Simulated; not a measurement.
Born–Oppenheimer molecular dynamics of C$_{3}$H$_{11}$Al (15 atoms, charge 0, multiplicity 1). It starts at the highest image of a converged band. Of that band: A structure lower than the first end lies on the path between it and the top, so the climb from that side starts below the end, which may itself be a saddle point or a shallow side well. Neighbouring images differ by up to 1.3 eV, so the band resolves the path poorly. A vibrational analysis at the climbing image gives one clearly imaginary mode, 1275i cm⁻¹: a first-order saddle point.

Level of theory: RKS BLYP-D4/6-31G*.

| Item | Value |
| --- | --- |
| ensemble | NVE (velocity Verlet) |
| time step | 0.5 fs |
| steps asked | 200 |
| starting velocities drawn for | 100 K |
| seed | 2114 |

Frames 1 fs apart, positions in Å, forces in eV/Å.

Velocities at 75 fs (Å/ps):

```
Al -0.36 -6.53 -12.59
C 0.60 7.92 15.97
H 13.94 13.08 1.04
H -13.34 21.63 10.83
H -3.80 -22.39 25.50
C -7.08 2.53 1.27
H -3.92 -1.27 0.46
H -5.11 -1.53 11.60
H -7.19 -1.52 -1.62
C 6.88 3.04 1.28
H 3.77 -4.41 -11.29
H 7.07 -4.39 5.95
H 2.05 3.84 8.05
H 2.08 8.04 -17.17
H 9.36 2.96 82.92
```

```xyz
15
Properties=species:S:1:pos:R:3:forces:R:3 time_fs=75 energy_less_start_eV=-0.919 T=646
Al -0.037 -0.983 -0.807 0.25 2.04 0.07
C 0.011 0.383 3.244 -0.16 -1.05 0.49
H -1.021 0.662 3.289 -0.91 0.80 0.03
H 0.715 1.179 3.269 0.55 1.20 0.07
H 0.147 -0.176 2.342 0.27 -0.66 -0.93
C 1.598 0.210 -0.767 0.29 -1.15 -0.04
H 2.232 0.484 -1.630 -0.41 0.15 -0.07
H 1.274 1.114 -0.218 0.15 0.01 -0.11
H 2.286 -0.387 -0.128 -0.01 0.35 0.19
C -1.678 0.155 -0.909 0.36 -0.11 0.41
H -2.530 -0.389 -0.495 -0.50 -0.02 -0.04
H -1.444 0.982 -0.183 -0.03 -0.36 -0.28
H -1.958 0.652 -1.847 -0.03 -0.09 -0.16
H 0.041 -2.259 0.078 -0.06 -0.80 0.07
H 0.181 -0.279 4.091 0.25 -0.30 0.31
15
Properties=species:S:1:pos:R:3:forces:R:3 time_fs=76 energy_less_start_eV=-0.895 T=632
Al -0.037 -0.990 -0.820 0.25 2.21 0.05
C 0.012 0.390 3.260 0.47 -1.89 1.39
H -1.012 0.679 3.290 -1.17 0.75 0.09
H 0.705 1.206 3.280 0.46 0.88 -0.01
H 0.145 -0.202 2.364 0.30 -0.40 -0.48
C 1.591 0.212 -0.766 0.33 -1.16 -0.05
H 2.226 0.483 -1.630 -0.42 0.18 -0.04
H 1.270 1.112 -0.207 0.15 -0.01 -0.17
H 2.279 -0.387 -0.129 0.00 0.33 0.19
C -1.671 0.158 -0.908 0.20 -0.34 0.39
H -2.528 -0.393 -0.507 -0.41 0.04 -0.02
H -1.437 0.976 -0.178 -0.02 -0.28 -0.21
H -1.956 0.656 -1.839 -0.03 -0.02 -0.26
H 0.043 -2.255 0.062 -0.06 -0.95 0.14
H 0.191 -0.277 4.174 -0.06 0.65 -1.02
15
Properties=species:S:1:pos:R:3:forces:R:3 time_fs=77 energy_less_start_eV=-0.839 T=599
Al -0.038 -0.995 -0.832 0.26 2.26 0.10
C 0.013 0.396 3.278 0.75 -2.00 1.68
H -1.013 0.703 3.292 -0.93 0.53 0.12
H 0.698 1.241 3.291 0.17 0.27 -0.09
H 0.145 -0.231 2.381 0.28 0.01 0.10
C 1.584 0.213 -0.764 0.32 -1.13 -0.03
H 2.216 0.484 -1.630 -0.39 0.21 -0.03
H 1.267 1.111 -0.198 0.13 -0.02 -0.22
H 2.271 -0.384 -0.128 0.04 0.28 0.19
C -1.664 0.161 -0.906 -0.07 -0.63 0.27
H -2.531 -0.398 -0.518 -0.24 0.14 -0.02
H -1.430 0.967 -0.176 0.01 -0.14 -0.07
H -1.955 0.659 -1.835 0.01 0.03 -0.29
H 0.044 -2.260 0.046 -0.06 -0.98 0.15
H 0.201 -0.268 4.247 -0.27 1.17 -1.83
15
Properties=species:S:1:pos:R:3:forces:R:3 time_fs=78 energy_less_start_eV=-0.787 T=569
Al -0.038 -1.000 -0.845 0.27 2.17 0.22
C 0.014 0.401 3.296 0.64 -1.58 1.61
H -1.024 0.732 3.295 -0.34 0.19 0.14
H 0.693 1.279 3.301 -0.15 -0.39 -0.15
H 0.148 -0.260 2.398 0.24 0.42 0.59
C 1.578 0.213 -0.763 0.28 -1.09 0.01
H 2.203 0.488 -1.631 -0.33 0.22 -0.06
H 1.265 1.109 -0.191 0.08 -0.02 -0.25
H 2.265 -0.378 -0.125 0.10 0.22 0.18
C -1.657 0.163 -0.904 -0.40 -0.92 0.04
H -2.535 -0.400 -0.530 -0.05 0.25 -0.03
H -1.424 0.958 -0.174 0.04 0.04 0.09
H -1.953 0.663 -1.833 0.06 0.04 -0.24
H 0.044 -2.274 0.032 -0.07 -0.90 0.07
H 0.208 -0.248 4.303 -0.39 1.35 -2.22
15
Properties=species:S:1:pos:R:3:forces:R:3 time_fs=79 energy_less_start_eV=-0.767 T=557
Al -0.038 -1.003 -0.857 0.28 1.97 0.41
C 0.016 0.404 3.316 0.29 -0.92 1.35
H -1.037 0.762 3.300 0.32 -0.19 0.16
H 0.687 1.313 3.310 -0.36 -0.92 -0.20
H 0.154 -0.285 2.422 0.19 0.73 0.89
C 1.572 0.213 -0.762 0.23 -1.03 0.05
H 2.186 0.493 -1.632 -0.24 0.22 -0.10
H 1.264 1.107 -0.186 0.02 0.00 -0.26
H 2.259 -0.370 -0.120 0.17 0.15 0.16
C -1.650 0.165 -0.902 -0.70 -1.11 -0.24
H -2.541 -0.400 -0.542 0.11 0.32 -0.02
H -1.416 0.948 -0.171 0.07 0.20 0.23
H -1.951 0.667 -1.833 0.14 0.02 -0.13
H 0.044 -2.297 0.019 -0.07 -0.72 -0.07
H 0.212 -0.215 4.338 -0.44 1.29 -2.23
15
Properties=species:S:1:pos:R:3:forces:R:3 time_fs=80 energy_less_start_eV=-0.797 T=575
Al -0.038 -1.006 -0.869 0.28 1.70 0.63
C 0.019 0.406 3.337 -0.14 -0.14 0.92
H -1.048 0.791 3.306 0.81 -0.52 0.17
H 0.677 1.339 3.316 -0.42 -1.23 -0.22
H 0.161 -0.303 2.453 0.15 0.88 0.95
C 1.566 0.211 -0.761 0.20 -0.97 0.09
H 2.167 0.500 -1.634 -0.15 0.20 -0.13
H 1.263 1.105 -0.183 -0.05 0.04 -0.25
H 2.255 -0.360 -0.114 0.23 0.09 0.12
C -1.643 0.165 -0.900 -0.92 -1.16 -0.49
H -2.545 -0.398 -0.555 0.20 0.34 0.01
H -1.409 0.940 -0.166 0.07 0.28 0.29
H -1.947 0.671 -1.834 0.22 -0.01 0.01
H 0.044 -2.327 0.005 -0.08 -0.48 -0.23
H 0.211 -0.171 4.352 -0.40 0.99 -1.86
15
Properties=species:S:1:pos:R:3:forces:R:3 time_fs=81 energy_less_start_eV=-0.862 T=612
Al -0.037 -1.009 -0.881 0.28 1.39 0.84
C 0.021 0.408 3.359 -0.58 0.74 0.18
H -1.051 0.816 3.314 1.04 -0.74 0.18
H 0.664 1.353 3.321 -0.32 -1.28 -0.24
H 0.170 -0.313 2.494 0.12 0.83 0.80
C 1.560 0.209 -0.759 0.21 -0.90 0.12
H 2.146 0.510 -1.637 -0.07 0.15 -0.14
H 1.262 1.103 -0.183 -0.13 0.07 -0.22
H 2.253 -0.350 -0.107 0.26 0.05 0.05
C -1.638 0.165 -0.899 -1.00 -1.05 -0.63
H -2.547 -0.392 -0.567 0.20 0.31 0.06
H -1.400 0.935 -0.158 0.05 0.24 0.24
H -1.941 0.675 -1.836 0.28 -0.02 0.12
H 0.042 -2.361 -0.011 -0.09 -0.22 -0.40
H 0.206 -0.116 4.348 -0.27 0.43 -0.95
15
Properties=species:S:1:pos:R:3:forces:R:3 time_fs=82 energy_less_start_eV=-0.894 T=631
Al -0.037 -1.011 -0.893 0.28 1.09 1.03
C 0.022 0.411 3.381 -1.02 1.69 -0.97
H -1.044 0.833 3.323 0.99 -0.85 0.17
H 0.648 1.355 3.324 -0.08 -1.07 -0.25
H 0.179 -0.315 2.542 0.13 0.59 0.44
C 1.554 0.206 -0.758 0.26 -0.81 0.13
H 2.125 0.520 -1.642 -0.01 0.08 -0.11
H 1.259 1.102 -0.185 -0.20 0.09 -0.19
H 2.253 -0.340 -0.099 0.27 0.03 -0.05
C -1.633 0.164 -0.898 -0.94 -0.81 -0.64
H -2.547 -0.383 -0.579 0.12 0.22 0.13
H -1.391 0.932 -0.148 0.00 0.11 0.10
H -1.933 0.679 -1.836 0.32 -0.02 0.18
H 0.040 -2.397 -0.032 -0.10 0.03 -0.54
H 0.199 -0.058 4.336 -0.01 -0.38 0.59
15
Properties=species:S:1:pos:R:3:forces:R:3 time_fs=83 energy_less_start_eV=-0.843 T=601
Al -0.037 -1.012 -0.905 0.26 0.81 1.18
C 0.023 0.415 3.402 -1.39 2.46 -2.20
H -1.028 0.842 3.334 0.65 -0.82 0.13
H 0.631 1.346 3.324 0.29 -0.62 -0.28
H 0.190 -0.311 2.595 0.16 0.17 -0.06
C 1.549 0.202 -0.757 0.34 -0.68 0.11
H 2.104 0.532 -1.648 0.02 0.00 -0.05
H 1.255 1.102 -0.189 -0.26 0.08 -0.16
H 2.256 -0.329 -0.092 0.25 0.03 -0.15
C -1.629 0.162 -0.897 -0.78 -0.51 -0.55
H -2.547 -0.372 -0.589 -0.02 0.10 0.21
H -1.382 0.930 -0.138 -0.06 -0.06 -0.08
H -1.921 0.683 -1.835 0.33 0.01 0.17
H 0.036 -2.433 -0.057 -0.10 0.24 -0.65
H 0.192 -0.004 4.330 0.29 -1.20 2.37
15
Properties=species:S:1:pos:R:3:forces:R:3 time_fs=84 energy_less_start_eV=-0.789 T=570
Al -0.036 -1.014 -0.916 0.24 0.56 1.29
C 0.023 0.421 3.421 -1.43 2.51 -2.48
H -1.005 0.843 3.346 0.05 -0.65 0.06
H 0.616 1.332 3.321 0.72 -0.01 -0.31
H 0.203 -0.306 2.646 0.21 -0.35 -0.57
C 1.544 0.198 -0.755 0.44 -0.52 0.08
H 2.083 0.543 -1.654 0.03 -0.09 0.03
H 1.248 1.103 -0.194 -0.29 0.04 -0.13
H 2.262 -0.317 -0.086 0.21 0.04 -0.25
C -1.626 0.160 -0.897 -0.57 -0.25 -0.40
H -2.546 -0.360 -0.598 -0.17 -0.03 0.26
H -1.374 0.928 -0.128 -0.11 -0.21 -0.25
H -1.906 0.687 -1.832 0.30 0.07 0.11
H 0.032 -2.467 -0.088 -0.09 0.40 -0.72
H 0.188 0.040 4.345 0.45 -1.52 3.26
15
Properties=species:S:1:pos:R:3:forces:R:3 time_fs=85 energy_less_start_eV=-0.824 T=590
Al -0.036 -1.015 -0.926 0.21 0.35 1.36
C 0.022 0.429 3.439 -0.93 1.65 -1.22
H -0.983 0.838 3.359 -0.74 -0.37 -0.03
H 0.609 1.318 3.315 1.10 0.59 -0.34
H 0.217 -0.304 2.693 0.24 -0.77 -0.89
C 1.539 0.194 -0.753 0.51 -0.33 0.04
H 2.062 0.554 -1.660 0.05 -0.18 0.11
H 1.238 1.103 -0.201 -0.30 -0.02 -0.11
H 2.270 -0.305 -0.083 0.17 0.05 -0.32
C -1.623 0.157 -0.898 -0.39 -0.08 -0.23
H -2.547 -0.349 -0.604 -0.29 -0.13 0.28
H -1.366 0.923 -0.120 -0.13 -0.31 -0.36
H -1.889 0.691 -1.828 0.25 0.13 0.01
H 0.027 -2.497 -0.126 -0.08 0.51 -0.75
H 0.188 0.069 4.391 0.33 -1.12 2.44
15
Properties=species:S:1:pos:R:3:forces:R:3 time_fs=86 energy_less_start_eV=-0.891 T=629
Al -0.035 -1.016 -0.936 0.17 0.18 1.39
C 0.020 0.439 3.456 -0.03 0.47 0.58
H -0.967 0.830 3.371 -1.47 -0.07 -0.13
H 0.612 1.309 3.306 1.25 0.90 -0.31
H 0.234 -0.309 2.731 0.19 -0.89 -0.86
C 1.534 0.189 -0.752 0.55 -0.13 0.00
H 2.041 0.563 -1.665 0.06 -0.25 0.15
H 1.226 1.104 -0.209 -0.29 -0.10 -0.09
H 2.279 -0.293 -0.082 0.13 0.05 -0.36
C -1.621 0.155 -0.898 -0.30 -0.03 -0.10
H -2.551 -0.338 -0.607 -0.31 -0.16 0.25
H -1.360 0.916 -0.116 -0.13 -0.32 -0.37
H -1.869 0.697 -1.824 0.19 0.18 -0.09
H 0.021 -2.523 -0.172 -0.07 0.57 -0.75
H 0.191 0.088 4.460 0.07 -0.42 0.68
```

Of the whole run (100 fs, mean temperature of the second half 695 K): The conserved energy stayed within 0.23 meV per atom of its start (net change -0.063 meV per atom), so the integration is sound. The kinetic energy rose, since the run started high on the potential surface and went downhill. It ends in pieces (C2H7Al + CH4), so much of that is their flight and rotation, not heat. A run of 0.1 ps of so small a system gives no equilibrium averages. The orbitals stay closed-shell, which can raise the energy where a bond breaks towards radicals; this wasn't checked here.

Run time: 9.7 min on 2 threads of Arm Neoverse N1, with other jobs on the host, peak memory 0.14 GiB.
